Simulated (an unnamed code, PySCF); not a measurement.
C3H11GeNO2 (SMILES C[N](C)[Ge]([CH3])([OH])[OH]), singlet, at a GFN2-xTB geometry. Base run: CASSCF(4,4)/STO-3G (PySCF).

PySCF was given this input:
```python
from pyscf import gto, scf, mcscf
import numpy

mol = gto.Mole()
mol.atom = '''
    C    -2.09178810   -0.30607366    1.14272974
    N    -1.35836128   -0.12764019   -0.09422035
    C    -1.88076540   -0.98339497   -1.14019592
    Ge    0.48537017    0.14040994    0.00271849
    C     1.75898473   -1.19288882    0.72290096
    O     1.02276730    0.48309750   -1.62953841
    O     0.67207895    1.60692974    0.95278591
    H    -1.64397905    0.30386198    1.92483230
    H    -3.12744623    0.01384170    0.99640348
    H    -2.10311849   -1.35091646    1.47783555
    H    -1.27183256   -0.87067164   -2.03377034
    H    -1.88969173   -2.04159271   -0.85139535
    H    -2.90702573   -0.68431113   -1.37082834
    H     2.66744309   -0.67346758    1.00617013
    H     1.35130654   -1.69512536    1.59439700
    H     1.99092648   -1.92719088   -0.04121566
    H     0.70568441    1.29475984   -2.02055803
    H    -0.07294052    2.20510203    0.95209098
'''
mol.basis = 'sto-3g'
mol.verbose = 4
mol.build()

mf = scf.RHF(mol)
mf.kernel()
mc = mcscf.CASSCF(mf, 4, 4)
mc.fix_spin_(ss=0.0)
mc.kernel()
occ = numpy.linalg.eigvalsh(mc.fcisolver.make_rdm1(mc.ci, mc.ncas, mc.nelecas))[::-1]
ss = mc.fcisolver.spin_square(mc.ci, mc.ncas, mc.nelecas)[0]
print('natural occupations', occ.round(4), ' <S^2>', round(ss, 4))
```

Programs used: unnamed code, PySCF; a row that names a program was run with it.

Variants of this job, named by their change:

```csv
change,ΔE vs base (kcal/mol),natural occupations,<S^2> of the state,outcome
base,0.000,1.98 1.98 0.02 0.02,0.00,converged
"active space = 4 electrons, 6 orbitals",-0.616,1.98 1.98 0.02 0.02 0.00 0.00,0.00,converged
"active space = 10 electrons, 9 orbitals",-29.81,1.99 1.99 1.98 1.98 1.97 0.03 0.03 0.02 0.02,0.00,converged
"code = unnamed; correction = SC-NEVPT2, all electrons",-178.4,-,-,converged
state_average = 2 states,8.65,-,-,converged
code = unnamed,-9.11,-,-,converged
conv_tol = 1e-5,0.000,1.98 1.98 0.02 0.02,0.00,converged
orbitals = fixed (CASCI); correction = SC-NEVPT2,-176.3,2.00 2.00 0.00 0.00,0.00,converged
"active space = 10 electrons, 8 orbitals",-15.12,2.00 1.99 1.99 1.98 1.97 0.03 0.02 0.02,0.00,converged
orbitals = fixed (CASCI),15.33,2.00 2.00 0.00 0.00,0.00,converged
"active space = 8 electrons, 7 orbitals",-,-,-,not converged
```

Active orbitals are taken around the Fermi level unless the row says otherwise; CASSCF can end in different local minima, and two programs can end on different orbitals. State-averaged rows give the lowest state.
